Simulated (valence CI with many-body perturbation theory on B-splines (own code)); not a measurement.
# E1 line list for Mc XXXV

Computed by valence CI with perturbative core correlation (CI+MBPT): three valence electrons over a frozen Dirac-Fock core [Xe] 4f14 5d10, radial functions for each j: 7 s, 7 p, 7 d, 7 f, 4 g, 2 h, with the one-electron correlation potential Σ1, the two-electron term Σ2, the three-electron term Σ3, Breit, model QED; selected CI, second order for the rest, scaled by the run's own slope (own B-spline code, finite nucleus).

The last digits are not significant, and no measured levels were compared; by estimate large intervals hold to a few tenths of a per cent, small ones and those within an open d or f shell to about a per cent. Excitations out of the core, of the other parity, are not computed and may begin above about 173 eV (a cautious bound); beyond it only levels of the ground parity were kept, without lifetimes. The start configuration was taken from a lighter ion of the sequence.

Lines 101 to 150 of 578 in falling wavelength, among levels below 1392500 cm⁻¹, chosen from the strongest by gf and those to the six lowest levels. Wavelengths and rates use the calculated energies. Electric multipoles are in the length gauge, E1 and E2 with the static RPA response of the core. Weak lines are less certain than strong ones. Lines between different terms over intervals too small for the method are left out, as are lines whose strength nearly cancels.

Levels are named by their leading jj configuration (3d3/2^4 stands for four electrons in 3d with j = 3/2), which in mixed levels can hold well under half, so a name can repeat and another be missing. Letters in brackets count levels of one name in rising energy.

| λ vac (nm) | Upper | Lower | A (s⁻¹) | log gf | Branch % |
| --- | --- | --- | --- | --- | --- |
| 23.36 | (5f5/2 5f7/2 6p1/2) J=9/2 [a] | (5f5/2 5f7/2 6s) J=7/2 [b] | 2.38e+09 | -0.71 | 11.5 |
| 23.22 | (5f5/2^2 6p1/2) J=9/2 | (5f5/2^2 6s) J=9/2 | 7.68e+09 | -0.21 | 39.5 |
| 23.19 | (5f7/2 6s 6p1/2) J=9/2 | (5f7/2 6s^2) J=7/2 | 9.52e+09 | -0.12 | 93.1 |
| 23.12 | (5f5/2 5f7/2 6p1/2) J=7/2 [a] | (5f5/2 5f7/2 6s) J=7/2 [b] | 2.56e+07 | -2.78 | 0.1 |
| 23.11 | (5f5/2 6s 6p1/2) J=3/2 | (5f5/2 6s^2) J=5/2 | 9.36e+09 | -0.52 | 92.2 |
| 23.10 | (5f5/2 5f7/2 6p1/2) J=11/2 [a] | (5f5/2 5f7/2 6s) J=9/2 [b] | 3.46e+09 | -0.48 | 17.0 |
| 23.07 | (5f5/2 5f7/2 6p1/2) J=7/2 [b] | (5f5/2 5f7/2 6s) J=5/2 [b] | 3.86e+08 | -1.61 | 1.8 |
| 23.07 | (5f5/2 5f7/2 6p1/2) J=9/2 [a] | (5f5/2 5f7/2 6s) J=9/2 [b] | 2.34e+07 | -2.73 | 0.1 |
| 23.07 | (5f5/2 6s 6p1/2) J=5/2 [b] | (5f5/2 6s^2) J=5/2 | 9.71e+09 | -0.33 | 91.2 |
| 22.93 | (5f7/2 6s 6p1/2) J=5/2 | (5f7/2 6s^2) J=7/2 | 9.91e+09 | -0.33 | 92.1 |
| 22.90 | (5f7/2 6s 6p1/2) J=7/2 [b] | (5f7/2 6s^2) J=7/2 | 1.05e+10 | -0.18 | 91.6 |
| 22.88 | (5f5/2^2 6p1/2) J=5/2 | (5f5/2^2 6s) J=5/2 | 8.76e+09 | -0.38 | 43.6 |
| 22.88 | (5f5/2 5f7/2 6p1/2) J=5/2 [a] | (5f5/2 5f7/2 6s) J=7/2 [b] | 4.46e+09 | -0.68 | 21.6 |
| 22.87 | (5f5/2 5f7/2 6p1/2) J=7/2 [a] | (5f5/2 5f7/2 6s) J=5/2 [a] | 5.03e+09 | -0.50 | 24.7 |
| 22.86 | (5f5/2 5f7/2 6p1/2) J=1/2 | (5f5/2 5f7/2 6s) J=3/2 [b] | 1.12e+10 | -0.75 | 55.5 |
| 22.85 | (5f7/2^2 6p1/2) J=11/2 | (5f7/2^2 6s) J=11/2 | 5.93e+09 | -0.25 | 27.9 |
| 22.84 | (5f5/2 5f7/2 6p1/2) J=7/2 [a] | (5f5/2 5f7/2 6s) J=9/2 [b] | 4.78e+09 | -0.52 | 23.5 |
| 22.76 | (5f7/2^2 6p1/2) J=7/2 | (5f7/2^2 6s) J=7/2 | 4.92e+09 | -0.51 | 23.1 |
| 22.76 | (5f5/2 5f7/2 6p1/2) J=5/2 [b] | (5f5/2 5f7/2 6s) J=3/2 [b] | 3.21e+09 | -0.83 | 14.9 |
| 22.73 | (5f5/2 5f7/2 6p1/2) J=13/2 | (5f5/2 5f7/2 6s) J=11/2 [b] | 1.10e+10 | 0.08 | 54.5 |
| 22.67 | (5f5/2^2 6p1/2) J=9/2 | (5f5/2^2 6s) J=7/2 | 1.17e+10 | -0.05 | 60.0 |
| 22.64 | (5f5/2 5f7/2 6p1/2) J=3/2 [a] | (5f5/2 5f7/2 6s) J=5/2 [b] | 1.27e+10 | -0.41 | 62.4 |
| 22.64 | (5f5/2 5f7/2 6p1/2) J=3/2 [a] | (5f5/2 5f7/2 6s) J=3/2 [a] | 4.70e+09 | -0.84 | 23.0 |
| 22.63 | (5f7/2^2 6p1/2) J=3/2 | (5f7/2^2 6s) J=3/2 | 3.45e+09 | -0.97 | 16.1 |
| 22.63 | (5f5/2 5f7/2 6p1/2) J=5/2 [a] | (5f5/2 5f7/2 6s) J=5/2 [a] | 5.03e+09 | -0.64 | 24.4 |
| 22.62 | (5f5/2 5f7/2 6p1/2) J=9/2 [a] | (5f5/2 5f7/2 6s) J=7/2 [a] | 1.06e+09 | -1.09 | 5.1 |
| 22.52 | (5f5/2 5f7/2 6p1/2) J=9/2 [b] | (5f5/2 5f7/2 6s) J=7/2 [b] | 5.24e+09 | -0.40 | 24.4 |
| 22.49 | (5f5/2 5f7/2 6p1/2) J=11/2 [a] | (5f5/2 5f7/2 6s) J=9/2 [a] | 7.64e+09 | -0.16 | 37.6 |
| 22.49 | (5f5/2^2 6p1/2) J=5/2 | (5f5/2^2 6s) J=3/2 | 1.12e+10 | -0.29 | 55.8 |
| 22.48 | (5f5/2^2 6p1/2) J=1/2 | (5f5/2^2 6s) J=1/2 | 2.02e+10 | -0.51 | 98.6 |
| 22.46 | (5f5/2 5f7/2 6p1/2) J=9/2 [a] | (5f5/2 5f7/2 6s) J=9/2 [a] | 6.80e+09 | -0.29 | 33.0 |
| 22.46 | (5f5/2 5f7/2 6p1/2) J=3/2 [b] | (5f5/2 5f7/2 6s) J=1/2 | 7.16e+09 | -0.66 | 32.7 |
| 22.44 | (5f7/2^2 6p1/2) J=5/2 | (5f7/2^2 6s) J=3/2 | 1.09e+10 | -0.30 | 51.4 |
| 22.41 | (5f7/2^2 6p1/2) J=9/2 | (5f7/2^2 6s) J=7/2 | 1.18e+10 | -0.05 | 55.4 |
| 22.39 | (5f5/2 5f7/2 6p1/2) J=7/2 [a] | (5f5/2 5f7/2 6s) J=7/2 [a] | 7.25e+09 | -0.36 | 35.7 |
| 22.39 | (5f7/2^2 6p1/2) J=13/2 | (5f7/2^2 6s) J=11/2 | 1.17e+10 | 0.09 | 54.7 |
| 22.37 | (5f7/2^2 6p1/2) J=1/2 | (5f7/2^2 6s) J=1/2 | 2.02e+10 | -0.52 | 98.6 |
| 22.36 | (5f5/2 5f7/2 6p1/2) J=11/2 [b] | (5f5/2 5f7/2 6s) J=11/2 [b] | 6.58e+09 | -0.23 | 30.2 |
| 22.35 | (5f5/2 5f7/2 6p1/2) J=11/2 [a] | (5f5/2 5f7/2 6s) J=11/2 [a] | 8.50e+09 | -0.12 | 41.8 |
| 22.35 | (5f5/2 5f7/2 6p1/2) J=13/2 | (5f5/2 5f7/2 6s) J=13/2 | 8.72e+09 | -0.04 | 43.0 |
| 22.33 | (5f5/2 5f7/2 6p1/2) J=9/2 [a] | (5f5/2 5f7/2 6s) J=11/2 [a] | 9.98e+09 | -0.13 | 48.4 |
| 22.28 | (5f5/2^2 6p1/2) J=3/2 | (5f5/2^2 6s) J=5/2 | 1.69e+10 | -0.30 | 79.6 |
| 22.25 | (5f5/2 5f7/2 6p1/2) J=9/2 [b] | (5f5/2 5f7/2 6s) J=9/2 [b] | 7.66e+09 | -0.25 | 35.6 |
| 22.25 | (5f5/2 5f7/2 6p1/2) J=7/2 [b] | (5f5/2 5f7/2 6s) J=7/2 [b] | 6.40e+09 | -0.42 | 29.3 |
| 22.24 | (5f5/2 5f7/2 6p1/2) J=7/2 [a] | (5f5/2 5f7/2 6s) J=9/2 [a] | 2.31e+09 | -0.86 | 11.4 |
| 22.19 | (5f5/2 5f7/2 6p1/2) J=1/2 | (5f5/2 5f7/2 6s) J=3/2 [a] | 6.50e+09 | -1.02 | 32.2 |
| 22.18 | (5f7/2^2 6p1/2) J=11/2 | (5f7/2^2 6s) J=13/2 | 1.50e+10 | 0.12 | 70.4 |
| 22.17 | (5f7/2^2 6p1/2) J=7/2 | (5f7/2^2 6s) J=9/2 | 1.61e+10 | -0.02 | 75.4 |
| 22.16 | (5f5/2 5f7/2 6p1/2) J=5/2 [a] | (5f5/2 5f7/2 6s) J=7/2 [a] | 1.00e+10 | -0.35 | 48.5 |
| 22.16 | (5f7/2^2 6p1/2) J=3/2 | (5f7/2^2 6s) J=5/2 | 1.77e+10 | -0.28 | 82.6 |

How does gf follow from A for the line at 22.44 nm?

gf = 1.4992 × (2J+1)_upper × A / σ², with σ = 445584 cm⁻¹ and 2J+1 = 6: gf = 0.496.

Run time: the calculation behind this took 96 s on one thread of Intel Xeon at 2.3 GHz. The host was shared with other jobs.
